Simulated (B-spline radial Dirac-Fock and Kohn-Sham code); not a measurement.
## Lr⁵⁺: scattering cross sections and density moments

System: the Lr⁵⁺ ion, configuration 1s2 2s2 2p6 3s2 3p6 3d10 4s2 4p6 4d10 4f14 5s2 5p6 5d10 5f12 6s2 6p6.

Input of the calculation (task.json; shells as n, l, electrons):

```json
{"items": [{
  "Z": 103,
  "q": 5,
  "cfg": [[1, 0, 2], [2, 0, 2], [2, 1, 6], [3, 0, 2], [3, 1, 6], [3, 2, 10], [4, 0, 2], [4, 1, 6], [4, 2, 10], [4, 3, 14], [5, 0, 2], [5, 1, 6], [5, 2, 10], [5, 3, 12], [6, 0, 2], [6, 1, 6]],
  "A": 266,
  "rrms": 5.9465,
  "do": ["scatter"],
  "s": [0.0, 0.05, 0.1, 0.15, 0.2, 0.25, 0.3, 0.35, 0.4, 0.45, 0.5, 0.6, 0.7, 0.8, 0.9, 1.0, 1.1, 1.2, 1.4, 1.6, 1.8, 2.0, 2.5, 3.0, 3.5, 4.0, 5.0, 6.0],
  "pz": [0, 0.1, 0.2, 0.3, 0.4, 0.5, 0.6, 0.8, 1.0, 1.2, 1.4, 1.6, 1.8, 2.0, 2.5, 3.0, 4.0, 5.0, 7.0, 10.0, 15.0, 20.0, 30.0, 40.0, 60.0, 100.0],
  "hv_scatter": [5000, 8047.8, 10000, 17479.3, 20000, 100000, 200000, 500000]
}]}
```

Command: `python xray_run.py task.json out`

These are calculated numbers from a radial finite-basis atomic code; the model is configuration-average Dirac-Fock orbitals.

| Property | Result |
| --- | --- |
| Sum of ⟨r⟩ | 45.39 bohr |
| Sum of ⟨r²⟩ | 40.24 bohr² |
| Sum of ⟨1/r⟩ | 974.18 per bohr |
| Langevin diamagnetic susceptibility | -31.9 × 10⁻⁶ cm³/mol |
| Lamb shielding (α²/3)Σ⟨1/r⟩ | 17290 ppm |

Coherent scattering is the Thomson cross section weighted by f₀², without anomalous dispersion; incoherent scattering is Klein-Nishina weighted by S. The Lamb formula is the non-relativistic shielding expression. Electron correlation is left out.

```tsv
hν (keV)	coherent (b)	incoherent (b)	incoherent per electron (b)
5	4481	7.754	0.0791
8.0478	3306	12.62	0.129
10	2779	15.28	0.156
17.4793	1623	23.20	0.237
20	1395	25.20	0.257
100	135.2	38.95	0.397
200	41.37	35.97	0.367
500	7.845	27.35	0.279
```

Incoherent scattering overtakes coherent scattering between 200 and 500 keV.
